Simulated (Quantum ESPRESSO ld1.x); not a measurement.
Values are calculated unless marked as measured or tabulated.
All-electron atom: Pa II in [Rn] 5f2 7s2. Level of theory: scalar-relativistic Kohn-Sham, LDA (Slater exchange, Perdew-Zunger correlation), spin-polarised, spherical densities, point nucleus; open shells are filled with parallel spins first (ld1.x of Quantum ESPRESSO 7.5).

Unscreened Slater integrals over Kohn-Sham orbitals (cm^-1). They are taken over the spin-up orbitals.

| integral | value |
|---|---|
| F0(7s,7s) | 53220 |
| F0(7s,5f) | 65932 |
| G3(7s,5f) | 5691.9 |
| F0(7s,6p) | 64560 |
| G1(7s,6p) | 6772.9 |
| F0(7s,6s) | 66175 |
| G0(7s,6s) | 2899.7 |
| F0(5f,5f) | 130810 |
| F2(5f,5f) | 63564 |
| F4(5f,5f) | 40875 |
| F6(5f,5f) | 29768 |
| F0(5f,6p) | 115100 |
| F2(5f,6p) | 54086 |
| G2(5f,6p) | 40496 |
| G4(5f,6p) | 29096 |
| F0(5f,6s) | 130170 |
| G3(5f,6s) | 44333 |
| F0(6p,6p) | 107030 |
| F2(6p,6p) | 58480 |
| F0(6p,6s) | 116800 |
| G1(6p,6s) | 72840 |
| F0(6s,6s) | 131240 |

Derived for the open shells (J is the average intra-shell exchange parameter used in DFT+U). 5f: F4/F2 = 0.643, F6/F2 = 0.468, J = (286 F2 + 195 F4 + 250 F6)/6435 = 5220 cm^-1.

Cost: the run behind this needed 1.2 s of wall time on one thread (processor not recorded).
